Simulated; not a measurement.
Results of a calculation; reference values are marked as such.
Es II, 98 electrons, occupied as [Rn] 5f11 7p1 (not the ground configuration).

Code: a radial shooting solver on a logarithmic mesh with Libxc functionals. Model: Dirac Kohn-Sham, RPBE, spin-unpolarised, spherical densities, point nucleus; open shells fill j = l - 1/2 first.

Energy parts (Ry):
part                        energy
total                  -68015.3215
kinetic                 87544.1127
electron-nucleus      -179492.1938
Hartree                 25035.5141
exchange-correlation    -1102.7546

Orbitals (lengths in bohr, moments of r in powers of bohr; <r^-3> diverges for s and p1/2):
| orbital | occ. | eigenvalue (Ry) | <r^-3> | <r> | small-component weight |
|---|---|---|---|---|---|
| 1s1/2 | 2 | -10215.11 | - | 0.01216 | 1.52e-01 |
| 2s1/2 | 2 | -1963.234 | - | 0.05020 | 3.64e-02 |
| 2p1/2 | 2 | -1896.153 | - | 0.04023 | 3.65e-02 |
| 2p3/2 | 4 | -1487.691 | 46280 | 0.05148 | 2.98e-02 |
| 3s1/2 | 2 | -507.1714 | - | 0.1313 | 1.26e-02 |
| 3p1/2 | 2 | -476.9275 | - | 0.1228 | 1.26e-02 |
| 3p3/2 | 4 | -380.9881 | 11860 | 0.1430 | 1.06e-02 |
| 3d3/2 | 4 | -335.0349 | 2126 | 0.1227 | 1.05e-02 |
| 3d5/2 | 6 | -316.4946 | 1562 | 0.1285 | 1.00e-02 |
| 4s1/2 | 2 | -134.8956 | - | 0.2835 | 4.71e-03 |
| 4p1/2 | 2 | -121.0264 | - | 0.2808 | 4.60e-03 |
| 4p3/2 | 4 | -95.10267 | 3260 | 0.3193 | 3.84e-03 |
| 4d3/2 | 4 | -73.65105 | 557.4 | 0.3132 | 3.63e-03 |
| 4d5/2 | 6 | -69.03188 | 397.3 | 0.3243 | 3.45e-03 |
| 4f5/2 | 6 | -40.76793 | 102.5 | 0.3076 | 3.11e-03 |
| 4f7/2 | 8 | -39.49339 | 94.92 | 0.3129 | 3.04e-03 |
| 5s1/2 | 2 | -31.22074 | - | 0.5781 | 1.62e-03 |
| 5p1/2 | 2 | -25.56354 | - | 0.5965 | 1.51e-03 |
| 5p3/2 | 4 | -18.92359 | 829.6 | 0.6777 | 1.23e-03 |
| 5d3/2 | 4 | -10.75788 | 121.1 | 0.7431 | 1.01e-03 |
| 5d5/2 | 6 | -9.77587 | 84.61 | 0.7711 | 9.51e-04 |
| 5f5/2 | 6 | -0.95978 | 11.16 | 1.133 | 4.89e-04 |
| 5f7/2 | 5 | -0.82892 | 9.910 | 1.178 | 4.61e-04 |
| 6s1/2 | 2 | -4.82236 | - | 1.279 | 3.88e-04 |
| 6p1/2 | 2 | -3.16240 | - | 1.429 | 3.08e-04 |
| 6p3/2 | 4 | -2.14899 | 116.5 | 1.705 | 2.13e-04 |
| 7p1/2 | 1 | -0.47620 | - | 4.439 | 2.82e-05 |
| 7p3/2 | 0 | -0.39790 | 9.587 | 5.158 | 2.14e-05 |

The highest occupied level is 7p1/2 at -6.479 eV. Summed over all electrons, <r^2> = 76.04 bohr^2, which gives a Langevin (diamagnetic) susceptibility term of -60.2 x 10^-6 cm^3/mol.

Timing: the run behind this took 0.26 s (wall time) on one thread (processor not recorded).
